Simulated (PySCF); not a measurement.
Series: molecular n-dopants and donors. All species are isolated molecules in the gas phase. Each species was relaxed from one start; no search for lower structures was made at this level. Strings in code marks are SMILES.

The S1–T1 gap (TDA) from two functionals at the same geometries (B3LYP-D3(BJ)/def2-SVP), both in PySCF: PBE-D3(BJ)/def2-SVP and CAM-B3LYP-D3(BJ)/def2-SVP. Excitations are Tamm–Dancoff values on a coarser integration grid. The basis has no diffuse functions, so Rydberg states are missing or too high.

| species | PBE-D3(BJ)/def2-SVP (eV) |
|---|---|
| TTF `C1=CSC(=C2SC=CS2)S1` | 0.24 |
| dihydrodimethylphenazine `CN1c2ccccc2N(C)c2ccccc21` | 0.43 |
| dipyranylidene `C1=CC(=C2C=COC=C2)C=CO1` | 0.66 |

Task: What does CAM-B3LYP-D3(BJ)/def2-SVP give for each?

Result: 
- TTF `C1=CSC(=C2SC=CS2)S1`: 0.29
- dihydrodimethylphenazine `CN1c2ccccc2N(C)c2ccccc21`: 0.78
- dipyranylidene `C1=CC(=C2C=COC=C2)C=CO1`: 1.56
Over these rows, drawn at random from the members with no instability flagged (it was tested for open shells, ions and some series alone), PBE minus CAM-B3LYP-D3(BJ): mean -0.44 eV, from -0.91 eV to -0.06 eV.
